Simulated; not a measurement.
A nudged elastic band was laid between two geometries of C$_{2}$H$_{4}$BCl (8 atoms, charge 0, multiplicity 1).

All numbers below come from RKS PBE0-D4/def2-mTZVP.

```
movable images  : 7
climbing image  : yes
spring          : 5.0 eV/Å²
optimiser       : quadratic models (default)
start path      : through a guess of the saddle point
force threshold : 0.05 eV/Å
iteration limit : 60
end points      : relaxed
```

Initial state:

```xyz
8
Properties=species:S:1:pos:R:3
B -0.571 1.091 -1.118
C 0.142 0.029 -0.596
C 0.284 -0.368 0.824
Cl -0.527 -1.969 1.180
H -1.158 1.992 -1.588
H 0.671 -0.600 -1.315
H -0.165 0.345 1.510
H 1.325 -0.520 1.103
```

Final state:

```xyz
8
Properties=species:S:1:pos:R:3
B -1.553 0.434 -1.095
C -0.057 0.312 -0.701
C 0.209 -0.162 0.716
Cl -0.379 -1.852 0.948
H 0.368 1.322 -0.838
H 0.448 -0.338 -1.431
H -0.308 0.452 1.452
H 1.271 -0.168 0.950
```

(1) Which bonds break or form, and what moves?

(2) Give the energies along the band, and the barrier.

(3) What is the geometry of the highest image?

(4) What are the harmonic wavenumbers there?

## Answers

(1) Bonds broken: B1–H5. Bonds formed: C2–H5.

(2) The forces met the threshold. The highest image is number 6 of 0 to 8, 226.4 kJ/mol above the first end and 88.9 kJ/mol above the last; the last end lies 137.5 kJ/mol above the first. A vibrational analysis at the climbing image gives one clearly imaginary mode, 1251i cm⁻¹: a first-order saddle point. The orbitals stay closed-shell, which can raise the energy where a bond breaks towards radicals; this wasn't checked here.

```csv
image,path coordinate (Å),energy (kJ/mol),B1–H5 (Å),C2–H5 (Å)
0,0.00,0.0,1.17,2.55
1,0.36,1.5,1.17,2.55
2,0.73,7.8,1.17,2.54
3,1.09,38.8,1.16,2.42
4,1.45,101.7,1.16,2.19
5,1.82,179.3,1.20,1.89
6,2.18,226.4,1.31,1.55
7,2.68,159.8,1.72,1.16
8,3.18,137.5,2.13,1.10
```

(3) 
```xyz
8
Properties=species:S:1:pos:R:3
B -1.077 0.936 -1.243
C -0.091 0.046 -0.671
C 0.142 -0.260 0.769
Cl -0.310 -1.979 1.087
H 0.060 1.544 -1.025
H 0.553 -0.482 -1.381
H -0.469 0.356 1.425
H 1.191 -0.160 1.040
```

(4) 1251i, 115, 218, 292, 618, 764, 910, 959, 1070, 1104, 1216, 1313, 1453, 1510, 2129, 3111, 3112, 3172 cm⁻¹.

The run took 2.2 min on 2 threads of Intel(R) Xeon(R) 6975P-C (Granite Rapids) (shared host), peak memory 0.19 GiB.
